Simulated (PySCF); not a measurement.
This PySCF input asks for the NMR shieldings of `Br[Si](F)(Br)C1CC1`, C3H5Br2FSi; the geometry comes from GFN2-xTB.

```python
import basis_set_exchange as bse
import numpy as np
from pyscf import gto, dft
from pyscf.prop import nmr

atoms = """
F     1.073409    2.128710   -1.465974
Si    1.281028    0.814907   -0.573699
Br    2.993567   -0.234871   -1.476957
Br    1.832310    1.543873    1.425829
C    -0.268692   -0.217579   -0.545253
C    -1.360980    0.084245    0.447304
C    -0.539549   -1.146496    0.609475
H    -0.597141   -0.567542   -1.517434
H    -1.215130    0.892927    1.148926
H    -2.381665   -0.011812    0.110478
H    -0.986056   -2.103605    0.387488
H     0.170097   -1.183443    1.423789
"""
names = dict.fromkeys(["F", "Si", "Br", "C", "H"], "pcSseg-1")
basis = {el: gto.basis.parse(bse.get_basis(n, elements=[el], fmt="nwchem")) for el, n in names.items()}
mol = gto.M(atom=atoms, basis=basis, charge=0, verbose=0)
mf = dft.RKS(mol, xc="PBE0")
mf.grids.level = 2
mf.grids.alignment = dft.numint.BLKSIZE   # the property module wants whole blocks of grid points
mf.conv_tol = 1e-9
mf.kernel()

calc = nmr.RKS(mf)   # GIAO
C = mf.mo_coeff
Co = C[:, mf.mo_occ > 0]
resp = mf.gen_response(singlet=True, hermi=2)
def vind(x):   # induced exchange potential for any number of trial vectors
    d = np.einsum("pi,xij,qj->xpq", C, 2 * x.reshape(-1, C.shape[1], Co.shape[1]), Co, optimize=True)
    return np.einsum("xpq,pi,qj->xij", resp(d - d.transpose(0, 2, 1)), C, Co, optimize=True).ravel()
mo1, _ = nmr.rhf.solve_mo1(calc, with_cphf=vind)
sigma = calc.kernel(mo1)
for i, s in enumerate(sigma):   # ppm
    print("%2d %-2s %9.2f" % (i, mol.atom_pure_symbol(i), np.trace(s) / 3))
```

Question: What does it print?

Answer: 
```
 0 F     276.25
 1 Si    312.62
 2 Br   2398.49
 3 Br   2504.09
 4 C     179.35
 5 C     181.97
 6 C     183.56
 7 H      31.31
 8 H      30.89
 9 H      30.88
10 H      30.95
11 H      31.14
```

These numbers come from an equivalent density-fitted implementation of the same equations, which agrees with the script to about 0.01 ppm for H and up to a few tenths of a ppm for heavy atoms, so last digits may differ.

Relativistic effects, spin–orbit coupling among them, are left out; they matter for Br and for the light atoms bonded to it.

Size and cost of the density-fitted run: 199 basis functions, 85 s wall time on 1 thread of an Arm Neoverse N1, shared host; peak memory 0.86 GiB.
